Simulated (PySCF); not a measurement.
Structure problem from calculated spectra and properties.

Formula: C8H8O2.

| Property | Result |
| --- | --- |
| Dipole | 2.10 D [PBE0/pcSseg-1] |
| 1H NMR | chemical shifts (computed TMS as zero) by class: 6.00 (1 H), 5.29 (2 H), 2.95 (2 H), 2.23 (3 H) ppm [GIAO PBE0/pcSseg-1] |
| Rotational structure | rotational constants A, B, C: 1.317, 1.077, 0.649 GHz [GFN2-xTB] |
| NMR, other nuclei | isotropic shieldings of nuclei other than C and H, by class: -103 (1 O), 119 (1 O) ppm [GIAO PBE0/pcSseg-1] |
| 13C NMR | chemical shifts (computed TMS as zero) by class: 231.6 (1 C), 175.4 (1 C), 102.4 (1 C), 90.6 (1 C), 80.9 (1 C), 78.7 (1 C), 43.9 (1 C), 6.0 (1 C) ppm [GIAO PBE0/pcSseg-1] |

Gas-phase values; electronic properties from PySCF, density fitting. Levels stand in brackets. One conformer (not necessarily the lowest) at the GFN2-xTB geometry, without solvent, vibrations or thermal averaging. Each NMR value is the plain mean over a class of atoms that symmetry, rotation or inversion makes alike.

Question: What is the compound? Reason from the data.

Answer: Numbering: `[CH2:1]=[C:2]=[C:3]([C:4]#[C:5][CH3:6])[CH2:7][C:8](=[O:9])[OH:10]`. Its formula, C8H8O2, gives 5 degrees of unsaturation: 0 rings and 5 π bonds in the structure found. 8 carbons fall into 8 classes; from least to most shielded: central carbon of cumulated double bonds [C2] (231.6 ppm), carboxylic acid carbon [C8] (175.4 ppm), alkyne carbon [C5] (102.4 ppm), outer carbon of cumulated double bonds [C3] (90.6 ppm), outer carbon of cumulated double bonds [C1] (80.9 ppm), alkyne carbon [C4] (78.7 ppm), sp3 carbon next to a carbonyl [C7] (43.9 ppm), propargylic carbon [C6] (6.0 ppm). Hydrogen classes from least to most shielded: 1 H on an acid hydroxyl oxygen, O10 (6.00 ppm), 2 H on an outer carbon of cumulated double bonds, C1 (5.29 ppm), 2 H on an sp3 carbon next to a carbonyl, C7 (2.95 ppm), 3 H on a propargylic carbon, C6 (2.23 ppm). The other shieldings belong to: -103 ppm, acid carbonyl oxygen [O9]; 119 ppm, acid hydroxyl oxygen [O10]. The optimised geometry has point group C1 and is an asymmetric top. Structure: `C=C=C(C#CC)CC(=O)O`. Computed isomers that give other values at the same levels: `COC(=O)c1ccccc1` (13C chemical shifts (computed TMS as zero) by class: 173.2 (1 C), 138.9 (1 C), 136.8 (2 C), 134.8 (1 C), 133.5 (2 C), 54.0 (1 C) ppm); `COc1ccc(C=O)cc1` (13C chemical shifts (computed TMS as zero) by class: 193.6 (1 C), 171.4 (1 C), 138.6 (2 C), 133.9 (1 C), 118.2 (2 C), 56.3 (1 C) ppm); `CC#CC#CC(=O)OCC` (13C chemical shifts (computed TMS as zero) by class: 159.8 (1 C), 90.2 (1 C), 79.5 (1 C), 71.7 (1 C), 70.6 (1 C), 63.2 (1 C), 16.5 (1 C), 5.6 (1 C) ppm). The assignments are read from this structure; whether some other isomer fits the data as well wasn't checked.

Conformer computed: `[CH2:1]=[C:2]=[C:3]([C:4]#[C:5][CH3:6])[CH2:7][C:8](=[O:9])[OH:10]`: C2–C3–C7–C8 107°, C3–C7–C8–O9 -88°, H–O10–C8–C7 -176°.

Time and hardware: 4 timed runs behind this (PBE0/pcSseg-1 NMR shielding; inputs of 18 atoms) took 30 s to 2.5 min of wall time each, on one thread of Arm Neoverse V2 or Intel Xeon at 2.5 GHz (where recorded). Some hosts were shared with other jobs, which can slow a run.
